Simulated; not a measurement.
## Abstraction of Br: SnH3Br + CH2Br → SnH3 + CH2Br2

Species: SnH3Br `[Br][SnH3]`, singlet; CH2Br `[CH2]Br`, doublet; SnH3 `[SnH3]`, doublet; CH2Br2 (dibromomethane) `BrCBr`, singlet. A radical takes Br: the energy is the difference in strength between the Sn–Br bond broken and the C–Br bond made.

Shapes, held fixed at every level: PBE0-D4/def2-TZVP. Programs: an electronic-structure code. The zero-point and thermal change to 298 K, harmonic and unscaled (PBE0-D4/def2-TZVP), is +5.2 kJ/mol.

```
               level                    kind  ΔH(298 K) (kJ/mol)  less CCSD(T)/def2-TZVPP core time (sum over the molecules)
    SPW92/def2-TZVPP                     LDA               +42.2                    -17.7                              8.9 s
   PBE-D4/def2-TZVPP                     GGA               +54.4                     -5.5                               15 s
r2SCAN-D4/def2-TZVPP                meta-GGA               +72.9                    +13.0                               31 s
  wB97M-V/def2-TZVPP  range-separated hybrid               +60.5                     +0.6                               63 s
  wB97X-V/def2-TZVPP  range-separated hybrid               +69.9                    +10.0                               48 s
    CCSD(T)/def2-SVP   coupled cluster or CI               +63.3                     +3.4                               16 s
       CCSD/def2-SVP   coupled cluster or CI               +68.3                     +8.4                                  –
  CCSD(T)/def2-TZVPP   coupled cluster or CI               +59.9                      0.0                            1.8 min
```

The highest level, CCSD(T)/def2-TZVPP, gives ΔH(298 K) = +59.9 kJ/mol; the levels span +42.2 to +72.9. The column of differences is taken from that level and isn't an error. No measured value is set beside it here. Open shells run unrestricted. For atoms past krypton def2 sets carry core potentials with scalar relativity. Relativity is left out for Br. Outer-core shells of Br, Sn are correlated, in sets that cover them unevenly. Core time is wall time times threads, on shared x86 and Arm servers, and rough.

Time and hardware: 32 timed runs behind this (inputs of 4 to 5 atoms) took 0.65 to 31 s of wall time each (median 3.8 s), on 2 to 4 threads of Arm Neoverse V1 (where recorded). For example: CCSD(T)/def2-SVP single point (4 runs), 0.75 to 2.5 s each; PBE-D4/def2-TZVPP single point (4 runs), 1.1 to 1.9 s each; r2SCAN-D4/def2-TZVPP single point (4 runs), 2.6 to 3.9 s each; wB97M-V/def2-TZVPP single point (4 runs), 4.7 to 8.5 s each; CCSD(T)/def2-TZVPP single point (4 runs), 8.5 to 13 s each; PBE0-D4/def2-TZVP vibrational analysis (4 runs), 16 to 31 s each. Each time covers all that its run computed. Some hosts were shared, so the times are rough. The program was a development build.
